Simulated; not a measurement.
The numbers below are computed, except where a source is named.
All-electron atom: the radium ion Ra5+ in [Hg] 6p3. Code: a radial shooting solver on a logarithmic mesh with Libxc functionals. Model: non-relativistic Kohn-Sham, LB94 model potential, spin-polarised, spherical densities, point nucleus; open shells are filled with parallel spins first (spin-orbit coupling, left out, can overturn this in heavy ions); relativity is left out, which matters for an element this heavy.

Unscreened Slater integrals over Kohn-Sham orbitals (cm^-1). They are taken over the spin-up orbitals.

F0(6p,6p): 101660
F2(6p,6p): 56168
F0(6p,6s): 106220
G1(6p,6s): 73168
F0(6p,5d): 123260
F2(6p,5d): 41416
G1(6p,5d): 11722
G3(6p,5d): 11577
F0(6p,5p): 125450
F2(6p,5p): 36994
G0(6p,5p): 6588.8
G2(6p,5p): 9130.9
F0(6s,6s): 111770
F0(6s,5d): 133450
G2(6s,5d): 16625
F0(6s,5p): 136160
G1(6s,5p): 10569
F0(5d,5d): 202670
F2(5d,5d): 107860
F4(5d,5d): 73380
F0(5d,5p): 214620
F2(5d,5p): 113640
G1(5d,5p): 143820
G3(5d,5p): 90722
F0(5p,5p): 229410
F2(5p,5p): 124150

Derived for the open shells (J is the average intra-shell exchange parameter used in DFT+U). 6p: J = F2/5 = 11230 cm^-1.

The run behind this needed 0.45 s on one thread (processor not recorded).
